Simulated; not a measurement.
The structure below was handed to an optimiser as a first guess. WC, multiplicity 7.

```xyz
2

W     -0.0279    -0.0383    -1.2002
C      0.0279     0.0383     1.2002
```
Charge 0, spin multiplicity 7.

The numbers are results of B3LYP (VWN5)/def2-TZVP with def2 ECPs, unrestricted as run, not measurements.

After 6 energy evaluations the energy has fallen by 0.55 eV and the intended bonds are there. The end point (C∞v): minimum.

Final geometry:
Distances (Å): W1–C2 2.057.

At this level the state lies 2.45 eV above the end found at multiplicity 3. At the end point <S²> = 12.01. Spin–orbit coupling is left out, which matters for heavy atoms. Bonds are judged by distance (1.2 times the sum of covalent radii, 1.32 for bridging hydrogen, 1.5 where pieces are held stiffly; atoms across a flat four-ring of two O, N, S or halogen bridges, and doubly bridged s-block atoms, are not joined).
